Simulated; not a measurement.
NO$_{2}$, charge -1, singlet, at a GFN2-xTB geometry (a state made from the parent by changing its charge) (a gas-phase anion, which may not be bound at this level), atoms displaced at random by about 0.03 Å a coordinate; the program with HF/cc-pVDZ, gradient.

Input for the program:
Input:
```yaml
crystal:
  periodic: [false, false, false]
  atoms:
    - {symbol: O, position_ang: [1.09322814, -0.17003925, 0.01176175]}
    - {symbol: N, position_ang: [-0.00387420, 0.47790165, 0.03306642]}
    - {symbol: O, position_ang: [-1.08277544, -0.24676749, 0.01949873]}
basis:
  gaussian:
    orbitals: cc-pVDZ
hamiltonian:
  xc: hf
total_charge: -1
output: {forces: true}
```

The log (banner, timings and long lists left out):

```
Functional definition: HF
400 factors; integrals over basis functions are off by at most 1.0e-3 eV
mean field evaluation 1: about -5549.6876 eV, gradient 4.2e1 eV
mean field evaluation 2: about -5549.6938 eV, gradient 4.2e1 eV
mean field evaluation 4: about -5552.9422 eV, gradient 4.3e0 eV
mean field evaluation 8: about -5552.9957 eV, gradient 2.5e-1 eV
mean field -5552.99602625 eV, -204.0688400087 hartree, gradient 2.4e-5 eV, S^2 0.000000; 0 other end points of the search recorded, 0 dependent functions left out
the calculation of the forces begins
reference -5552.99602625 eV, -204.0688400087 hartree; 12, 12 occupied and 30, 30 virtual orbitals, 400 factors
Total energy: -5552.99602625 eV, -204.0688400087 hartree
Atom 0 at     1.093228    -0.170039     0.011762 Å, force    -3.442781     2.048351     0.067237 eV/Å
Atom 1 at    -0.003874     0.477902     0.033066 Å, force    -0.461914    -4.686350    -0.116729 eV/Å
Atom 2 at    -1.082775    -0.246767     0.019499 Å, force     3.904695     2.637999     0.049492 eV/Å
Dipole moment:     0.031605     0.165094     0.004044 e Å
```
